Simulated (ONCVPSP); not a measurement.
francium (Fr): ONCV pseudisation with PW91, fully relativistic reference atom.

- Element: francium
- Generator: ONCVPSP 4.0.1
- Type: optimised norm-conserving Vanderbilt (ONCV)
- Functional: PW91
- Relativity: fully relativistic
- Frozen core: [Xe] 4f14 5d10
- Valence charge: 9
- Reference configuration: 6s2 6p6 7s0.75 (charge +0.25)
- Partial waves: 6s+7s: rc 3.05 bohr, ncon 4, nbas 7, qcut 3.1 1/bohr, 2 projectors; 6p: rc 2.90 bohr, ncon 3, nbas 7, qcut 4.4 1/bohr, 2 projectors, debl 3.9 Ha; d scattering state at 0.47 Ha: rc 2.35 bohr, ncon 5, nbas 8, qcut 3.7 1/bohr, 3 projectors, debl 1.3 Ha
- Local potential: polynomial inside 2.20 bohr (lpopt 3, dvloc0 0 Ha)
- Core correction: Teter function, fcfact 5.25, rcfact 1.7

Open shells are filled in proportion to 2j + 1.

All-electron outer shells of the reference configuration (PW91, scalar-relativistic, ld1.x):

```tsv
shell	level (eV)	outermost node (bohr)	outermost maximum (bohr)
6s	-29.72	0.88	1.58
6p	-13.44	1.01	1.93
7s	-3.05	2.11	4.47
```

Problem. Estimate the cutoffs (Ha) at which the residual kinetic energy of the hardest occupied pseudo-wave falls to 1 and 0.1 mHa per electron.

Solution. 5.2 Ha and 7.1 Ha. The cutoffs count occupied waves only; projector 3 of the d channel, the hardest unoccupied one, needs 56 Ha at the loose tolerance.

Problem. Does the potential have ghost states?

Solution. Ghosts flagged at negative energy: d5/2 at -49.0 eV, d3/2 at -52.4 eV; GHOST(+) flagged for d3/2 at 479.2 eV, d5/2 at 480.3 eV. A true bound ghost makes a file unfit for plane-wave use.

Problem. Which valence shell sets the plane-wave cutoff?

Solution. 6p: 5 Ha for 1 mHa per electron, against 3 Ha for 7s.

Problem. Tests: 6s2 6p6 7s1; 6s2 6p6 7s0; 6s2 6p6 7s0.5; 6s2 6p6 7s0 7p1. Which has the largest error in its energy relative to the reference configuration, and how large is it?

Solution. 6s2 6p6 7s0, with -12 meV (all-electron minus pseudo) on +3.41 eV.

Timing: the ONCVPSP run behind this took 10 s of wall time on one thread (processor not recorded).
